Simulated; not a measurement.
Reactions of `C=C(F)CF`.

Computed with an electronic-structure code on PBE0-D4/def2-TZVP structures; ΔE is electronic, products minus reactants. CCSD(T)/CBS adds triple-zeta CCSD(T) − MP2 to the extrapolated MP2 energy (def2 sets, frozen cores). This one scheme is used for every species. One conformer a species, not always the lowest.

Q: Order these by ΔE at CCSD(T)/CBS, lowest first. (Estimate.)
A. `C=C(F)CF` + `C=N` → `C=NC(=C)F` + `CF`
B. `C=C(F)CF` + `CCCO` → `CCCOCF` + `C=CF`
C. `C=C(F)CF` + HCl → `C=C(Cl)CF` + H–F
D. `C=C(F)CF` + H₂S → `C=C(F)S` + `CF`
E. `C=C(F)CF` + H₂ → `C=C(C)F` + H–F
F. `C=C(F)CF` + SiH₄ → `C=C(F)C[SiH3]` + H–F

A: E (-1.26 eV), F (-0.97 eV), C (-0.23 eV), A (-0.07 eV), B (+0.14 eV), D (+0.30 eV).

Largest T1 diagnostic: 0.013, for `C=NC(=C)F`.

Wall times of runs on species here: PBE0-D4/def2-TZVP vibrational analysis (14 runs), 0.15 s to 3.2 min each. They ran on 2 to 4 threads of various Arm Neoverse and Intel Xeon processors (where recorded). Some shared hosts; development build.
